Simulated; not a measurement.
ClSr (SMILES [Cl][Sr]), doublet, at a GFN2-xTB geometry (such geometries of metal compounds can be far from the true shape) (the spin is typed, not shown lowest) (core potentials on Sr), with bond 2-1 at 1.25 times its length.

The program was given this input:
Input:
```yaml
crystal:
  periodic: [false, false, false]
  atoms:
    - {symbol: Sr, position_ang: [-0.00000000, -0.00000000, -0.76220135]}
    - {symbol: Cl, position_ang: [0.00000000, 0.00000000, 2.32023058]}
basis:
  gaussian:
    orbitals: def2-SV_P_.json
hamiltonian:
  xc: pbe0
magnetization: {spin_polarized: true, initial_magnetization: 1}
scf: {lower_state_search: off}
```
The basis file holds def2-SV(P) in the JSON format of the Basis Set Exchange.

**Question.** Give the number of basis functions at the level the program with PBE0/def2-SV(P).

**Answer.** 41

**Question.** What is the computed total energy (PBE0/def2-SV(P))?

**Answer.** -490.6444 Eh

**Question.** Estimate the <S^2> that PBE0/def2-SV(P) returns for this input.

**Answer.** 0.750
